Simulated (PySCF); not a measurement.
Magnetic shielding above rings: a mixed set.

Definitions: NICS(0) = −σiso at the ring centroid; NICS(1) = −σiso and NICS(1)zz = −σzz at ±1 Å along the ring normal z. Level: GIAO PBE0/pcSseg-1 (PySCF, non-relativistic, gas phase) on the GFN2-xTB geometries, one conformer each. Atom numbers follow the mapped SMILES.

Question: Order these rings by mean NICS(1)zz, lowest (most negative) first (ppm).
A. ring N2–N3–N4–C5–C6 in `[CH3:1][n:2]1[n:3][n:4][cH:5][c:6]1[CH:7]1[CH2:8][CH2:9]1`
B. ring C4–C5–C6–C7–C8–C9 in `[O:1]=[C:2]([Cl:3])[c:4]1[cH:5][cH:6][cH:7][cH:8][c:9]1[Cl:10]`
C. ring C3–P4–C5–C10–S11 in `[CH:1]#[C:2][c:3]1[p:4][c:5]([C:6](=[O:7])[O:8][CH3:9])[cH:10][s:11]1`
D. ring C2–C3–N4–C7–N8 in `[CH3:1][c:2]1[cH:3][n:4]([SiH2:5][OH:6])[cH:7][n:8]1`
E. ring C2–C3–O4–C5–C7 in `[O:1]=[C:2]1[CH2:3][O:4][C@H:5]([F:6])[C:7]1=[O:8]`
F. ring Si2–C3–O4–C5–Si8–N9 in `[NH2:1][Si@@H:2]1[CH2:3][O:4][C@@H:5]([CH:6]=[O:7])[SiH2:8][NH:9]1`
G. ring C3–C4–N5–S6–N7 in `[CH3:1][CH2:2][c:3]1[cH:4][n:5][s:6][n:7]1`

Answer: G (-33.3), A (-31.2), D (-28.9), B (-25.7), C (-21.4), E (-1.7), F (4.6).

| SMILES | ring | NICS(0) | NICS(1) | NICS(1)zz | HOMA | rms pucker (Å) | ring atoms with four or more neighbours |
| --- | --- | --- | --- | --- | --- | --- | --- |
| CCc1cnsn1 | 5-membered ring with 2 N and S; formal bonds all aromatic | -13.9 | -13.1 | -33.3 | – | 0.00 | 0 |
| Cn1nncc1C1CC1 | 5-membered ring with 3 N; formal bonds all aromatic | -12.4 | -12.7 | -31.2 | 0.95 | 0.00 | 0 |
| Cc1cn([SiH2]O)cn1 | 5-membered ring with 2 N; formal bonds all aromatic | -11.7 | -10.8 | -28.9 | 0.86 | 0.00 | 0 |
| O=C(Cl)c1ccccc1Cl | 6-membered carbocycle; formal bonds all aromatic | -8.7 | -10.9 | -25.7 | 0.97 | 0.00 | 0 |
| C#Cc1pc(C(=O)OC)cs1 | 5-membered ring with P and S; formal bonds all aromatic | -10.5 | -10.5 | -21.4 | 0.71 | 0.00 | 0 |
| O=C1CO[C@H](F)C1=O | 5-membered ring with O; formal bonds all single | 8.1 | 0.2 | -1.7 | – | 0.11 | 2 |
| N[Si@@H]1CO[C@@H](C=O)[SiH2]N1 | 6-membered ring with N, O and 2 Si; formal bonds all single | -1.2 | -0.9 | 4.6 | – | 0.22 | 4 |

NICS(0) gives another order. The isotropic NICS(1) gives another order. Over the 4 rings with a HOMA value its correlation coefficient with NICS(1)zz is -0.71. HOMA uses Krygowski's 1993 parameters; it is left out where a ring has a four-coordinate atom, a triple bond, no multiple bond or a kind of bond without parameters. NICS(1) and NICS(1)zz are means over the two faces.

Timing: 7 timed runs behind this (PBE0/pcSseg-1 NMR shielding; inputs of 11 to 19 atoms) needed 17 s to 2.6 min of wall time each (median 28 s), on one thread of Arm Neoverse V1 or Arm Neoverse V2 (where recorded). Some hosts were shared, so the times are rough.
